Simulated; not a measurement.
`[CH3][In]([F])[I]` + H₂Te → `[CH3][In]([F])[TeH]` + HI at 700 K and 1 bar (ligand exchange at the In–I bond).

Isolated molecules relaxed with PBE0-D4/def2-TZVP; ΔE leaves out vibrations. CCSD(T)/CBS is the MP2 limit (def2-TZVPP, def2-QZVPP) plus CCSD(T) − MP2 in def2-TZVPP, frozen cores. Elements past krypton have def2 core potentials. For I, In, Te outer-core shells are correlated without core-valence functions, which leaves a few kJ/mol of doubt a bond.

| species | CCSD(T)/CBS energy (Eh) | H − E (kJ/mol) | S (J/(mol·K)) |
| --- | --- | --- | --- |
| `[CH3][In]([F])[I]` | -626.99744 | 163.5 | 476.7 |
| H₂Te | -268.91024 | 57.2 | 261.6 |
| `[CH3][In]([F])[TeH]` | -597.86453 | 188.7 | 501.0 |
| HI | -298.03592 | 34.6 | 231.7 |

H − E and S are ideal-gas, rigid-rotor, harmonic terms from PBE0-D4/def2-TZVP. 1 Eh = 2625.50 kJ/mol, R = 8.31446 J/(mol·K).

**Question.** By hand: ΔE, ΔH, ΔS and ΔG.

**Answer.** ΔE = (-597.86453) + (-298.03592) − (-626.99744) − (-268.91024) = 0.00723 Eh = 19.0 kJ/mol. Δ(H − E) = 188.7 + 34.6 − 163.5 − 57.2 = 2.6, so ΔH = 21.6 kJ/mol. ΔS = 501.0 + 231.7 − 476.7 − 261.6 = -5.6 J/(mol·K). ΔG = 21.6 − 700 × (-5.6)/1000 = 25.5 kJ/mol.

**Question.** By hand: the equilibrium constant, and the temperature at which ΔG would vanish if ΔH and ΔS stayed fixed.

**Answer.** log₁₀ K = −ΔG/(RT ln 10) = -1.9. ΔH and −TΔS have one sign here, so there is no such temperature.

The number of gas molecules stays the same, so ΔS is small and ΔH decides. A doubt of 5 kJ/mol in ΔE shifts log₁₀ K by 0.4 here. Modes under 60 cm⁻¹, often nearly free rotors, make the harmonic entropy too high. These are equilibria of isolated gas molecules and say nothing of rates. Largest T1 diagnostic: 0.014 (customary marks: 0.02 for closed shells, 0.045 for open ones).

ΔS is within the doubt of such terms, so its sign, and with it that verdict, could turn.

Wall times of runs on species here (2 to 8 atoms): PBE0-D4/def2-TZVPP single point (4 runs), 0.25 to 3.1 s each on 2 to 4 threads; CCSD(T)/def2-QZVPP single point (2 runs), 2.6 to 3 s each on 2 threads; MP2/def2-QZVPP single point (2 runs), 13 to 14 s each on 4 threads; PBE0-D4/def2-TZVP relaxation (4 runs), 1.4 to 29 s each on 2 to 4 threads; PBE0-D4/def2-TZVP vibrational analysis (4 runs), 1.5 s to 1.9 min each on 2 to 4 threads; CCSD(T)/def2-TZVPP single point (4 runs), 0.75 s to 3.2 min each on 2 to 4 threads. The processor wasn't recorded. The program was a development build.
